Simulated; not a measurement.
Z-matrix (Å, degrees):
```
Ti
O 1 2.037
C 1 2.053 2 83.3
Cl 1 2.201 2 93.5 3 110.9
C 1 3.030 2 64.2 3 -126.2
C 1 3.038 2 17.5 3 -126.0
F 1 1.764 2 162.5 3 -76.6
O 1 1.969 2 80.6 3 -126.0
H 3 1.092 1 107.6 2 160.3
H 3 1.090 1 111.2 2 37.6
H 3 1.096 1 106.3 2 -82.2
C 5 1.489 1 142.0 2 -178.3
C 5 1.396 1 96.9 2 0.5
C 6 1.533 1 143.1 2 -0.5
H 12 1.088 5 112.3 1 -179.7
H 12 1.092 5 109.1 1 -57.7
H 12 1.093 5 108.9 1 58.7
H 13 1.078 5 120.2 1 -179.8
F 14 1.329 6 110.2 1 -59.6
F 14 1.334 6 112.1 1 179.9
F 14 1.332 6 109.9 1 59.8
```

Charge 0, multiplicity 1.

(1) List the ωB97M-V/def2-TZVPP orbital energies in eV (the Gaussian-basis code of the program). (An estimate is asked.)

Answers

(1) The program gave: Occupied: -4881.56, -2771.45, -679.20, -679.09, -679.08, -676.86, -550.16, -527.47, -527.43, -458.71, -458.68, -458.62, -288.92, -285.31, -285.30, -282.37, -282.30, -281.06, -261.86, -199.28, -199.24, -199.23, -70.58, -46.17, -45.91, -45.66, -40.20, -37.78, -37.70, -34.32, -33.53, -33.00, -26.10, -24.83, -24.76, -23.63, -21.78, -21.44, -20.13, -19.97, -19.45, -18.77, -17.86, -17.00, -16.71, -16.43, -16.41, -15.70, -15.55, -15.44, -15.02, -14.87, -14.84, -14.73, -14.52, -14.46, -14.33, -13.85, -13.82, -13.37, -12.69, -12.52, -11.64, -11.41, -11.31, -10.48, -10.33. Lowest empty: -0.84, -0.01, 0.06, 0.36, 0.73, 1.15, 2.42, 2.52.

Wall-clock times of runs on this molecule (21 atoms): B97M-V/def2-TZVPP single point, 3.4 s; wB97M-V/def2-TZVPP single point, 5 s. They ran on one NVIDIA H100 GPU, with 11 threads of AMD EPYC 7R13. The hosts were shared with other jobs. The program was a development build.
